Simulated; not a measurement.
Candidate structures and what became of them. Li(OH), drawn as [Li][OH]. Multiplicity 1 throughout.

Atoms are numbered as in this geometry, which each start damages in one way:

```xyz
3

Li    -0.8260    -0.7682    -0.7102
O      0.1230     0.1029     0.1049
H      0.7030     0.6653     0.6053
```
Charge 0, spin multiplicity 1.

Level of theory: PBE0-D3(BJ)/def2-TZVP, restricted.

```tsv
	start	first stationary point	final structure	point group	ΔE (kcal/mol)
A	bond O2-H3 stretched by 1.4 A	minimum	same bonds	C∞v	0.0
B	all coordinates scaled by 1.25	minimum	same bonds	C∞v	0.0
C	bond Li1-O2 stretched by 1.4 A	minimum	same bonds	C∞v	0.0
D	all coordinates scaled by 0.88	minimum	same bonds	C∞v	0.0
```

ΔE is the electronic energy of the final structure above the lowest one found. Bonds are judged by distance (1.2 times the sum of covalent radii, 1.32 for bridging hydrogen, 1.5 where pieces are held stiffly; atoms across a flat four-ring of two O, N, S or halogen bridges, and doubly bridged s-block atoms, are not joined). These are local relaxations, not a global search.
